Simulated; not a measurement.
Correlation energies from several functionals, in hartree. Species: Sr2+ [Kr]; Mg [Ne] 3s2; Es69+ [Ar] 3d10 4s2; Cu [Ar] 3d10 4s1; Mg [Ne] 3s2. Calculated with a radial shooting solver on a logarithmic mesh with Libxc functionals: non-relativistic Kohn-Sham, exchange-only B88, spin-polarised, spherical densities, point nucleus. Every spin shell is full or empty, so the densities are truly spherical. Functionals are evaluated on that one density, not self-consistently.

| functional | Sr2+ | Mg | Es69+ | Cu | Mg |
|---|---|---|---|---|---|
| PW92 | -3.3785 | -0.88675 | -4.0879 | -2.5412 | -0.88675 |
| VWN5 | -3.3937 | -0.89086 | -4.0993 | -2.5534 | -0.89086 |
| Wigner | -1.9262 | -0.60421 | -1.6751 | -1.5119 | -0.60421 |
| Chachiyo | -3.3313 | -0.86963 | -4.0690 | -2.5012 | -0.86963 |
| PBE | -1.8144 | -0.40781 | -1.7564 | -1.3387 | -0.40781 |
| PW91 | -1.9699 | -0.44741 | -2.0458 | -1.4538 | -0.44741 |
| TPSS | -1.8178 | -0.41241 | -1.7611 | -1.3413 | -0.41241 |
| revTPSS | -1.8432 | -0.42583 | -1.7717 | -1.3642 | -0.42583 |
| SCAN | -1.8049 | -0.41015 | -1.7892 | -1.3630 | -0.41015 |
| Tao-Mo | -1.7363 | -0.36761 | -1.6995 | -1.2751 | -0.36761 |

Timing: 5 timed runs behind this needed 0.18 to 0.28 s of wall time each (median 0.2 s), on one thread (processor not recorded).
